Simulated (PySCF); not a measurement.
**Radial density of At⁺ (astatine, charge +1)**

BP86, [Xe] 4f14 5d10 6s2 6p4, high-spin 3P determinant. Calculation: PySCF 2.14, in aug-cc-pwCVTZ-DK3 with one added diffuse shell each of s, d, f type (12s10p9d6f1g, 138 functions); scalar relativity by spin-free X2C-1e.

| r (bohr) | 4πr²ρ (e/bohr) | 4πr²(ρα − ρβ) |
| --- | --- | --- |
| 0.0145 | 111.5 | 0.0103 |
| 0.0244 | 112.1 | 0.0240 |
| 0.0411 | 159.4 | 0.0206 |
| 0.0691 | 135.8 | -0.0042 |
| 0.116 | 148.8 | 0.0450 |
| 0.196 | 103.4 | -0.0009 |
| 0.329 | 105.8 | 0.0796 |
| 0.553 | 44.64 | 0.1008 |
| 0.931 | 24.83 | 0.0257 |
| 1.57 | 7.572 | 0.6575 |
| 2.63 | 2.409 | 0.8920 |
| 4.43 | 0.1912 | 0.0807 |
| 7.45 | 0.001124 | 0.0004 |

Densities and radii are taken from the X2C orbitals without a picture-change correction, which distorts them close to the nucleus.

Spin-orbit coupling is strong in this species (close to jj coupling), so the high-spin LS determinant is a model state, not a physical level.

**Question.** Where is the radial spin density 4πr²(ρα − ρβ) most negative, and why is it negative at all?

**Answer.** Around r = 0.0691 bohr, down to -0.0042 e/bohr: exchange with the open shell polarises the paired shells in an unrestricted calculation.
